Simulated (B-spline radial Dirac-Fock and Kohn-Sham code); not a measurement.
**Compton profile of Lr³⁹⁺**

System: lawrencium as Lr³⁹⁺, configuration [Kr] 4d10 4f14 5s2 5p2.

Model: the impulse approximation on relativistic Hartree-Fock (Dirac-Fock) wave functions, averaged over the configuration. Program: a radial finite-basis atomic code. pz is in atomic units of momentum; subshell profiles are per electron, for a selection of subshells; open shells are spread over both j values by their weights.

| pz | J total | J 2p3/2 | J 4s1/2 | J 4p1/2 | J 5p3/2 |
| --- | --- | --- | --- | --- | --- |
| 0 | 2.747 | 0.0133 | 0.0933 | 0.0585 | 0.113 |
| 0.42 | 2.736 | 0.0133 | 0.0925 | 0.0585 | 0.113 |
| 0.59 | 2.726 | 0.0133 | 0.0917 | 0.0585 | 0.113 |
| 0.85 | 2.704 | 0.0133 | 0.0901 | 0.0585 | 0.113 |
| 1.2 | 2.664 | 0.0133 | 0.0870 | 0.0584 | 0.111 |
| 1.7 | 2.589 | 0.0133 | 0.0812 | 0.0582 | 0.106 |
| 2.5 | 2.443 | 0.0133 | 0.0692 | 0.0573 | 0.0891 |
| 3.5 | 2.252 | 0.0133 | 0.0523 | 0.0545 | 0.0570 |
| 5 | 2.004 | 0.0133 | 0.0299 | 0.0463 | 0.0216 |
| 7.2 | 1.648 | 0.0133 | 0.0133 | 0.0287 | 0.0141 |
| 10 | 1.168 | 0.0131 | 0.0105 | 0.0111 | 0.00780 |
| 15 | 0.6242 | 0.0125 | 0.00654 | 0.00440 | 0.00176 |
| 21 | 0.3310 | 0.0111 | 0.00152 | 0.00340 | 0.00114 |
| 30 | 0.1517 | 0.00801 | 0.00102 | 0.000754 | 0.000180 |
| 43 | 0.06242 | 0.00407 | 0.000370 | 0.000246 | 0.000121 |
| 61 | 0.02435 | 0.00136 | 4.72e-05 | 0.000190 | 5.59e-05 |
| 87 | 0.009390 | 0.000288 | 3.10e-05 | 7.06e-05 | 1.19e-05 |

J(0) = 2.747. The 5s1/2 subshell gives the largest part, 12 %.

Mean momentum ⟨p⟩ by subshell (a.u.): 1s1/2 142, 2s1/2 50.0, 2p1/2 64.2, 2p3/2 47.3, 3s1/2 24.2, 3p1/2 28.7, 3p3/2 23.7, 3d3/2 28.4, 3d5/2 27.1, 4s1/2 13.2, 4p1/2 14.9, 4p3/2 12.9, 4d3/2 14.6, 4d5/2 14.1, 4f5/2 15.7, 4f7/2 15.4, 5s1/2 7.90, 5p1/2 8.60, 5p3/2 7.82.

Values without a named source are computed, but for edge energies of neutral atoms, which are taken from tables.
